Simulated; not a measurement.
Reactions of `N[SiH2]S[SiH](N)F`.

Gas-phase electronic energies from the program, PBE0-D4/def2-TZVP geometries. CCSD(T)/CBS is the MP2 limit (def2-TZVPP, def2-QZVPP) plus CCSD(T) − MP2 in def2-TZVPP, frozen cores. This one scheme is used for every species. DFT in def2-TZVPP. For Br, Ge outer-core shells are correlated without core-valence functions, which leaves a few kJ/mol of doubt a bond. Scalar relativity is left out up to krypton. Each species was taken in one conformer, which may not be the lowest.

```json
{"reaction": "`N[SiH2]S[SiH](N)F` + `N[SiH](O)F` → `N[SiH2]O[SiH](N)F` + `N[SiH](F)S`", "PBE-D4 (kJ/mol)": "-36", "CCSD(T)/CBS(def2) (kJ/mol)": "-52"}
{"reaction": "`N[SiH2]S[SiH](N)F` + `CBO` → `CBO[SiH](N)F` + `N[SiH2]S`", "PBE-D4 (kJ/mol)": "-12", "CCSD(T)/CBS(def2) (kJ/mol)": "-31"}
{"reaction": "`N[SiH2]S[SiH](N)F` + `OCO` → `N[SiH2]OCO` + `N[SiH](F)S`", "PBE-D4 (kJ/mol)": "-13", "CCSD(T)/CBS(def2) (kJ/mol)": "-27"}
{"reaction": "`N[SiH2]S[SiH](N)F` + `C=CS` → `C=CS[SiH2]N` + `N[SiH](F)S`", "PBE-D4 (kJ/mol)": "9", "CCSD(T)/CBS(def2) (kJ/mol)": "6"}
{"reaction": "`N[SiH2]S[SiH](N)F` + HBr → `N[SiH](F)Br` + `N[SiH2]S`", "PBE-D4 (kJ/mol)": "-15", "CCSD(T)/CBS(def2) (kJ/mol)": "-23"}
{"reaction": "`N[SiH2]S[SiH](N)F` + `N[Si@H](O)O[Si@@H](N)O` → `N[Si@H](F)O[Si@@H](N)O` + `N[SiH2]S[SiH](N)O`", "PBE-D4 (kJ/mol)": "-13", "CCSD(T)/CBS(def2) (kJ/mol)": "-11"}
{"reaction": "`N[SiH2]S[SiH](N)F` + `C[SiH2]C=N` → `N=C[SiH2][SiH2]N` + `CS[SiH](N)F`", "PBE-D4 (kJ/mol)": "116", "CCSD(T)/CBS(def2) (kJ/mol)": "127"}
{"reaction": "`N[SiH2]S[SiH](N)F` + `N[SiH](N)Cl` → `N[Si@H](F)N[Si@@H](N)Cl` + `N[SiH2]S`", "PBE-D4 (kJ/mol)": "13", "CCSD(T)/CBS(def2) (kJ/mol)": "0"}
{"reaction": "`N[SiH2]S[SiH](N)F` + `N[SiH2]S[SiH](N)O` → `N[SiH2]S[SiH2]N` + `N[Si@H](F)S[Si@@H](N)O`", "PBE-D4 (kJ/mol)": "4", "CCSD(T)/CBS(def2) (kJ/mol)": "4"}
{"reaction": "`N[SiH2]S[SiH](N)F` + `[NH2][GeH2][OH]` → `N[SiH2][O][GeH2][NH2]` + `N[SiH](F)S`", "PBE-D4 (kJ/mol)": "-43", "CCSD(T)/CBS(def2) (kJ/mol)": "-58"}
```

Largest T1 diagnostic: 0.013, for `N=C[SiH2][SiH2]N`.

Wall times of runs on species here (2 to 15 atoms): PBE-D4/def2-TZVPP single point (25 runs), 0.55 to 39 s each on 2 to 4 threads, plus one NVIDIA H100 GPU for 10 of the runs; PBE0-D4/def2-TZVP vibrational analysis (10 runs), 3.5 s to 3 min each on 2 to 4 threads. They ran on various AMD EPYC, Arm Neoverse and Intel Xeon processors (where recorded). Some hosts and some GPUs were shared, so the times are rough. The program was a development build.
